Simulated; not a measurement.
Program: an electronic-structure code.

The input (input.yaml):

```yaml
accuracy: low
crystal:
  lattice:
    - [9.63, 0.0, 0.0]
    - [4.815, 8.339825, 0.0]
    - [0.0, 0.0, 18.21304]
  atoms:
    - { symbol: Mg, position: [0.0, 0.0, 0.0549057] }
    - { symbol: Mg, position: [0.3333333, 0.0, 0.0549057] }
    - { symbol: Mg, position: [0.6666667, 0.0, 0.0549057] }
    - { symbol: Mg, position: [0.0, 0.3333333, 0.0549057] }
    - { symbol: Mg, position: [0.3333333, 0.3333333, 0.0549057] }
    - { symbol: Mg, position: [0.6666667, 0.3333333, 0.0549057] }
    - { symbol: Mg, position: [0.0, 0.6666667, 0.0549057] }
    - { symbol: Mg, position: [0.3333333, 0.6666667, 0.0549057] }
    - { symbol: Mg, position: [0.6666667, 0.6666667, 0.0549057] }
    - { symbol: Mg, position: [-0.15468205, 0.26064996, 0.20272599] }
    - { symbol: Mg, position: [0.15630417, 0.27709779, 0.18694829] }
    - { symbol: Mg, position: [0.54182915, 0.21649389, 0.19697292] }
    - { symbol: Mg, position: [-0.11504711, 0.57037075, 0.20022832] }
    - { symbol: Mg, position: [0.19071511, 0.58216604, 0.21644915] }
    - { symbol: Mg, position: [0.51515209, 0.56400569, 0.20226892] }
    - { symbol: Mg, position: [-0.12938415, 0.90871259, 0.21545895] }
    - { symbol: Mg, position: [0.21076998, 0.89938693, 0.20793597] }
    - { symbol: Mg, position: [0.57680254, 0.89741993, 0.18137737] }
    - { symbol: Mg, position: [-0.00041864, -0.01871445, 0.34985796] }
    - { symbol: Mg, position: [0.36768032, 0.01356927, 0.31966009] }
    - { symbol: Mg, position: [0.6314742, 0.0457462, 0.3523709] }
    - { symbol: Mg, position: [0.00557005, 0.3051315, 0.33482696] }
    - { symbol: Mg, position: [0.31959886, 0.35056905, 0.36621671] }
    - { symbol: Mg, position: [0.65953536, 0.30942152, 0.33839551] }
    - { symbol: Mg, position: [-0.03593651, 0.66702665, 0.35389239] }
    - { symbol: Mg, position: [0.29972624, 0.70212855, 0.35158584] }
    - { symbol: Mg, position: [0.64524645, 0.68918195, 0.34728515] }
    - { symbol: Li, position: [0.26470353, 0.02784529, 0.44169895] }
basis:
  ecutwfc: 420.0
kpoints:
  mp_grid: { grid: [2, 2, 1] }
hamiltonian:
  xc: pbe
scf:
  occupations: { method: fermi_dirac, width: 0.05 }
  lower_state_search: "off"
  max_iter: 83
md:
  timestep: 1000.0
  n_steps: 25
  ensemble: nvt_langevin
  temperature: 1350.0
  initial_velocities: maxwell_boltzmann
  seed: 994840
  friction: 0.01
  constraints: [{ sites: [0, 1, 2, 3, 4, 5, 6, 7, 8] }]
```

Command:

```bash
$ dft run input.yaml --threads 4 --pin off --max-ram 10240MiB --backend cpu --events-out ev --progress --plain --runs-dir out
```

Question: Is this a sound run?

Answer: The time step is many times too long. The program accepted the input, but its numbers aren't properties of this system. The calculation hadn't finished when its time ran out.

```
md step     0: t =     0.00 fs  T =  1350.0 K  F+E_penalty+E_count = -52139.40027198 eV  E_kin = 3.315519 eV  (9 SCF iters)
md step     1: t =  1000.00 fs  T = 75614006.6 K  F+E_penalty+E_count = -52077.49725421 eV  E_kin = 185703.461873 eV  (12 SCF iters)
```

Time and hardware: the PBE dynamics run behind this (28 atoms in its input) was stopped at its time limit after 4.2 min of wall time on 4 threads of Intel Xeon Platinum 8259CL (Skylake/Cascade Lake), with a peak memory of 3.7 GiB. The host was shared, so the time is rough. The program was a development build.
